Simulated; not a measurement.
Relaxations of different proposals for one formula. C2H8Cl2Si2. Multiplicity 1 throughout.

Method: PBE0/def2-TZVP, restricted as run.

```tsv
	start	first stationary point	final structure	point group	ΔE (kcal/mol)
A	C[SiH2][Si](C)(Cl)Cl	minimum	same bonds	C1	0.2
B	C[Si@H](Cl)C[SiH2]Cl	minimum	same bonds	C1	0.0
C	C[SiH2][Si@H](Cl)CCl	minimum	same bonds	C1	44.1
D	CC[Si]([SiH3])(Cl)Cl	minimum	same bonds	C1	12.2
E	ClCC[SiH2][SiH2]Cl	minimum	same bonds	C1	53.0
```

ΔE is the electronic energy of the final structure above the lowest one found. Bonds are judged by distance (1.2 times the sum of covalent radii, 1.32 for bridging hydrogen, 1.5 where pieces are held stiffly; atoms across a flat four-ring of two O, N, S or halogen bridges, and doubly bridged s-block atoms, are not joined). An optimiser finds the nearest stationary point, so a lower structure may exist. Each isomer stands in the conformation that its start led to.
